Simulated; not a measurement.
Reactions of `C[SiH2][AlH][F]`.

Computed with an electronic-structure code on PBE0-D4/def2-TZVP structures; ΔE is electronic, products minus reactants. CCSD(T)/CBS adds triple-zeta CCSD(T) − MP2 to the extrapolated MP2 energy (def2 sets, frozen cores). This one scheme is used for every species, atoms too. DFT in def2-TZVPP. B3LYP here is the variant with VWN-RPA as its local correlation; programs differ in this. No spin–orbit coupling; open shells (•) take unrestricted orbitals. Spin–orbit coupling would lower the free atoms: a little for Al, C, F, Si. def2 core potentials past Kr. Bonds to Sn are less sure, by a few kJ/mol each and by 10 to 20 or more in all where they break to atoms, as the def2 sets lack core-valence functions. One conformer a species, not always the lowest. Close contacts that the SMILES don't draw, and that count in the energies: Al···F 1.96 Å in `[F][AlH][SiH2][SiH2][AlH2]`.

```csv
reaction,CCSD(T)/CBS(def2) (kJ/mol)
`C[SiH2][AlH][F]` + `C1=NC1` → `C[SiH2]C1C=N1` + `[F][AlH2]`,4
`C[SiH2][AlH][F]` + `[AlH2][SiH3]` → `[F][AlH][SiH2][SiH2][AlH2]` + CH₄,?
`C[SiH2][AlH][F]` + H₂O → `C[SiH2][AlH][OH]` + H–F,47
`C[SiH2][AlH][F]` + silanol → `C[SiH2][AlH][O][SiH3]` + H–F,?
`C[SiH2][AlH][F]` + `CB[SiH2]N` → `C[BH][AlH][SiH2]C` + `N[SiH2]F`,40
`C[SiH2][AlH][F]` + `Cl[CH2][SnH3]` → `C[SiH2][AlH][SnH3]` + `FCCl`,202
`C[SiH2][AlH][F]` + `OB[SiH3]` → `C[SiH2]OB[SiH3]` + `[F][AlH2]`,-91
`C[SiH2][AlH][F]` → `[CH3][AlH][SiH2]F`,68
`C[SiH2][AlH][F]` + `C#C[SiH2][AlH2]` → `[F][AlH][SiH2][SiH2][AlH2]` + `C#CC`,-31
`C[SiH2][AlH][F]` → Al• + C• + F• + 6 H• + Si•,?
```

(1) Fill in the missing values. (An estimate is asked.)

Largest T1 diagnostic: 0.018, for Al•.

## Answers

(1) The program gave: `C[SiH2][AlH][F]` + `[AlH2][SiH3]` → `[F][AlH][SiH2][SiH2][AlH2]` + CH₄: -92.8 kJ/mol; `C[SiH2][AlH][F]` + silanol → `C[SiH2][AlH][O][SiH3]` + H–F: +21.3 kJ/mol; `C[SiH2][AlH][F]` → Al• + C• + F• + 6 H• + Si•: +3360.0 kJ/mol.

Wall times of runs on species here (2 to 15 atoms): PBE0-D4/def2-TZVPP single point (23 runs), 0.15 to 6.5 s each; PBE0-D4/def2-TZVP relaxation (22 runs), 0.76 s to 2.5 min each; PBE0-D4/def2-TZVP vibrational analysis (20 runs), 0.8 s to 4.1 min each; CCSD(T)/def2-TZVPP single point (23 runs), 0.25 s to 22 min each. They ran on 2 to 4 threads of various Arm Neoverse and Intel Xeon processors (where recorded). Some hosts were shared with other jobs. The program was a development build.
